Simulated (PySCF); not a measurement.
Constitutional and geometric isomers with formula C3H4Cl2. Gas-phase values, no solvent. Strings in code marks are SMILES.

The T1 excitation (TDA) from two functionals at the same geometries (B3LYP-D3(BJ)/def2-TZVP), both in PySCF: PBE-D3(BJ)/def2-TZVP and M06-2X/def2-TZVP. Excitations are Tamm–Dancoff values on a coarser integration grid. The basis has no diffuse functions, so Rydberg states are missing or too high.

| species | PBE-D3(BJ)/def2-TZVP (eV) | M06-2X/def2-TZVP (eV) |
|---|---|---|
| `C/C(Cl)=C\Cl` | 3.94 | 4.36 |
| `ClC1(Cl)CC1` | 5.26 | 5.89 |
| `C(Cl)(=CC)Cl` | 4.03 | 4.42 |

Over these rows, drawn at random from the members with no instability flagged (it was tested for open shells, ions and some series alone), PBE minus M06-2X: mean -0.48 eV, from -0.63 eV to -0.39 eV.
